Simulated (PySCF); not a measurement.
Species: B2H6, charge 0, multiplicity 1. 
Structure (B3LYP-D3(BJ)/def2-TZVP (unnamed code) minimum search):
```
B
H 1 1.1863
H 1 1.1863 2 121.75
H 1 1.3121 2 109.03 3 128.25
B 4 1.3121 1 84.12 2 112.47
H 5 1.1863 4 109.03 1 112.47
H 5 1.1863 6 121.75 4 -128.25
H 5 1.3121 6 109.03 4 103.51
```
Charge 0, spin multiplicity 1.

Dispersion corrections to the total energy (kcal/mol) from the dftd3 and dftd4 libraries through PySCF: D3(BJ) without and D4 with the three-body term, each with the damping fitted for the functional named.

| functional | D3(BJ) | D4 |
|---|---|---|
| HF | -21.18 | (withheld) |
| B3LYP | -3.73 | -2.82 |
| PBE0 | -1.80 | -1.43 |
| revPBE | -6.03 | -6.69 |
| B2PLYP | (withheld) | -1.20 |
| B2GP-PLYP | -1.18 | -0.70 |
| PW6B95 | (withheld) | -1.58 |

Problem. Fill in the missing entries.

Solution. 
- HF, D4: -7.42
- B2PLYP, D3(BJ): -1.63
- PW6B95, D3(BJ): -0.93
